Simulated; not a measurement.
All-electron atom: Gd in [Xe] 4f7 5d1 6s1 6d1 (not the ground configuration).

All-electron calculation, Dirac Kohn-Sham, PBE, spin-unpolarised, spherical densities, finite nucleus; open shells fill j = l - 1/2 first; Fermi nuclear charge, rms radius 5.1569 fm. Program: a radial shooting solver on a logarithmic mesh with Libxc functionals.

Energy parts (eV):
total: -306920.76
kinetic: 334641.64
electron-nucleus: -753727.13
Hartree: 118959.58
exchange-correlation: -6794.85

Orbitals (lengths in bohr, moments of r in powers of bohr):
| orbital | occ. | eigenvalue (eV) | <1/r> | <r> | <r^2> | small-component weight |
|---|---|---|---|---|---|---|
| 1s1/2 | 2 | -50045.40 | 71.65 | 0.02191 | 0.0006550 | 5.68e-02 |
| 2s1/2 | 2 | -8261.710 | 17.09 | 0.09275 | 0.01022 | 1.26e-02 |
| 2p1/2 | 2 | -7845.555 | 17.07 | 0.07746 | 0.007417 | 1.26e-02 |
| 2p3/2 | 4 | -7149.713 | 15.09 | 0.08430 | 0.008652 | 1.17e-02 |
| 3s1/2 | 2 | -1833.854 | 6.231 | 0.2440 | 0.06815 | 3.98e-03 |
| 3p1/2 | 2 | -1653.383 | 6.146 | 0.2336 | 0.06349 | 3.92e-03 |
| 3p3/2 | 4 | -1510.649 | 5.643 | 0.2467 | 0.07056 | 3.66e-03 |
| 3d3/2 | 4 | -1198.843 | 5.521 | 0.2187 | 0.05634 | 3.54e-03 |
| 3d5/2 | 6 | -1167.747 | 5.396 | 0.2228 | 0.05831 | 3.47e-03 |
| 4s1/2 | 2 | -371.9718 | 2.604 | 0.5529 | 0.3452 | 1.26e-03 |
| 4p1/2 | 2 | -301.6909 | 2.498 | 0.5648 | 0.3632 | 1.19e-03 |
| 4p3/2 | 4 | -269.9389 | 2.327 | 0.5943 | 0.4018 | 1.10e-03 |
| 4d3/2 | 4 | -154.1203 | 2.109 | 0.6302 | 0.4609 | 9.32e-04 |
| 4d5/2 | 6 | -148.3807 | 2.067 | 0.6406 | 0.4761 | 9.07e-04 |
| 4f5/2 | 6 | -12.3845 | 1.529 | 0.8608 | 0.9742 | 5.35e-04 |
| 4f7/2 | 1 | -11.6321 | 1.510 | 0.8736 | 1.007 | 5.25e-04 |
| 5s1/2 | 2 | -53.0663 | 0.9997 | 1.334 | 2.002 | 2.70e-04 |
| 5p1/2 | 2 | -33.7602 | 0.8822 | 1.496 | 2.539 | 2.14e-04 |
| 5p3/2 | 4 | -29.4183 | 0.8215 | 1.590 | 2.873 | 1.91e-04 |
| 5d3/2 | 1 | -5.7886 | 0.5138 | 2.550 | 7.802 | 7.56e-05 |
| 5d5/2 | 0 | -5.4815 | 0.4995 | 2.620 | 8.246 | 7.16e-05 |
| 6s1/2 | 1 | -6.5604 | 0.3398 | 3.718 | 15.61 | 3.59e-05 |
| 6p1/2 | 0 | -3.4326 | 0.2632 | 4.792 | 26.34 | 2.16e-05 |
| 6p3/2 | 0 | -3.0860 | 0.2462 | 5.121 | 30.12 | 1.91e-05 |
| 6d3/2 | 1 | -0.7231 | 0.1104 | 11.07 | 137.4 | 4.08e-06 |
| 6d5/2 | 0 | -0.7109 | 0.1094 | 11.18 | 140.1 | 4.05e-06 |
| 7s1/2 | 0 | -1.3922 | 0.1223 | 10.07 | 112.2 | 5.18e-06 |

The highest occupied level is 6d3/2 at -0.723 eV. The configuration is held as typed, so some empty levels lie below it. Summed over all electrons, <r^2> = 197.1 bohr^2, which gives a Langevin (diamagnetic) susceptibility term of -156 x 10^-6 cm^3/mol.

Time and hardware: the calculation behind this needed 0.18 s on one thread (processor not recorded).
